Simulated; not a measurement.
A set of 12 reactions (ligand exchange), with CCSD(T)/CBS values in kJ/mol:

```csv
reaction,ΔE
`[SiH3][SiH]1[SiH2]S1` + `OC(F)(F)F` → `FC(F)(F)O[SiH3]` + `[SiH2]1[SiH2]S1`,-70.8
`BNCS` + `C=C=CN` → `BNC=C=C` + `NCS`,3.4
`C[SiH](N)Cl` + `N#CN` → `C[SiH](N)NC#N` + HCl,37.0
`[Cl][SnH2][Si](Cl)(Cl)Cl` + HI → `Cl[Si](Cl)(Cl)I` + `[Cl][SnH3]`,-49.9
`F[Si](F)(F)[SiH3]` + `[NH2][AlH][Cl]` → `[SiH3][NH][AlH][Cl]` + `F[SiH](F)F`,-61.5
`NC#C[SiH3]` + `CC(F)S` → `CC(F)S[SiH3]` + `C#CN`,-6.5
`[AlH2][AlH][SeH]` + `N[SiH2]CF` → `FC[SiH2][NH][AlH2]` + `[AlH2][SeH]`,-127.2
`[OH][Al]([F])[CH2][SiH3]` + `BNC` → `BN(C)[SiH3]` + `[CH3][Al]([OH])[F]`,-27.8
`B[SiH2]OBF` + `N#CO` → `BOC#N` + `FBO[SiH3]`,-150.8
`C[NH][GeH2][SiH3]` + `O[SiH](S)Cl` → `[SiH3]O[SiH](S)Cl` + `C[NH][GeH3]`,-87.8
`O=C([SeH])O[SiH3]` + `[CH3][In]([OH])[F]` → `[CH3][In]([F])[O][SiH3]` + `O=C(O)[SeH]`,-26.4
`[NH2][SbH2]` + `CC(=N)O` → `C/C(O)=[N]\[SbH2]` + NH₃,-7.4
```

Gas-phase electronic energies from the program, PBE0-D4/def2-TZVP geometries. CCSD(T)/CBS is the MP2 limit (def2-TZVPP, def2-QZVPP) plus CCSD(T) − MP2 in def2-TZVPP, frozen cores. This one scheme is used for every species. DFT in def2-TZVPP. B3LYP here is the variant with VWN-RPA as its local correlation; programs differ in this. def2 core potentials past Kr. For Ge, I, In, Sb, Se, Sn outer-core shells are correlated without core-valence functions, which leaves a few kJ/mol of doubt a bond. Scalar relativity is left out up to krypton. Each species was taken in one conformer, which may not be the lowest. Close contacts that the SMILES don't draw, and that count in the energies: Al···F 2.01 Å in `FC[SiH2][NH][AlH2]`.

(1) Give the mean, mean absolute and largest difference (level minus CCSD(T)/CBS, kJ/mol) for: PBE-D4, r2SCAN-D4, PBE0-D4, B3LYP-D4, ωB97X-V, B2PLYP, r2SCAN, PBE0, B3LYP, MP2/def2-TZVPP, CCSD/def2-TZVPP, SCS-MP2/def2-QZVPP, HF/CBS(def2), MP2/CBS(def2). (An estimate is asked.)

The largest T1 diagnostic in the set is 0.016, for `[CH3][In]([OH])[F]` (customary mark 0.02).

CCSD(T)/CBS is a level of theory with its own doubt, and the functionals carry their triple-zeta basis error, so these figures describe this set and don't rank the functionals.

Answers

(1) The program gave:
```
             level  mean  mean absolute  largest
            PBE-D4  12.0           12.0     25.0
         r2SCAN-D4   3.7            3.9      9.2
           PBE0-D4   8.5            8.5     19.4
          B3LYP-D4   2.0            2.4      6.9
           ωB97X-V   2.1            2.5      7.4
            B2PLYP   0.4            2.9      6.7
            r2SCAN   4.0            4.3      9.6
              PBE0   9.6            9.9     24.0
             B3LYP   4.3            5.4     13.3
    MP2/def2-TZVPP  -4.0            4.7    -11.2
   CCSD/def2-TZVPP   0.1            2.7      5.7
SCS-MP2/def2-QZVPP  -4.8            5.4    -12.2
      HF/CBS(def2)  -6.1           12.4    -31.7
     MP2/CBS(def2)  -4.4            4.8    -10.7
```

Wall times of runs on species here (2 to 13 atoms): PBE-D4/def2-TZVPP single point (48 runs), 0.25 to 9.5 s each on 2 to 4 threads, plus one NVIDIA H100 GPU for one of the runs; B3LYP-D4/def2-TZVPP single point (48 runs), 0.25 to 17 s each on 2 to 4 threads, plus one NVIDIA H100 GPU for one of the runs; wB97X-V/def2-TZVPP single point (48 runs), 0.6 to 20 s each on 2 to 4 threads, plus one NVIDIA H100 GPU for one of the runs; CCSD(T)/def2-QZVPP single point (7 runs), 0.95 s to 2.9 min each on 2 to 4 threads, plus one NVIDIA H100 GPU for 2 of the runs; PBE0-D4/def2-TZVP relaxation (48 runs), 0.65 s to 4.2 min each on 2 to 4 threads, plus one NVIDIA H100 GPU for 3 of the runs; PBE0-D4/def2-TZVP vibrational analysis (40 runs), 1.5 s to 7.9 min each on 2 to 4 threads, plus one NVIDIA H100 GPU for 2 of the runs. They ran on various AMD EPYC, Arm Neoverse and Intel Xeon processors (where recorded). Some hosts and some GPUs were shared, and the program was a development build.
